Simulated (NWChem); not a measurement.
```csv
,SMILES,formula,geometry optimised at
A,[F][In]([SH])[SH],InH2S2F,PBE0/def2-SVP
B,[F][Al]([SH])[SH],AlH2S2F,PBE0/def2-SVP
C,Cl[Se]C,CH3ClSe,PBE0/def2-SVP
D,C[Te]Cl,CH3ClTe,PBE0/def2-SVP
```

Rank by static isotropic polarisability, lowest first, as NWChem gives it at B3LYP/def2-SVPD; def2 core potentials past Kr. Flexible species stand in one conformer each, which need not be the lowest.

C (57.0 bohr³), B (67.6 bohr³), D (69.9 bohr³), A (82.3 bohr³)
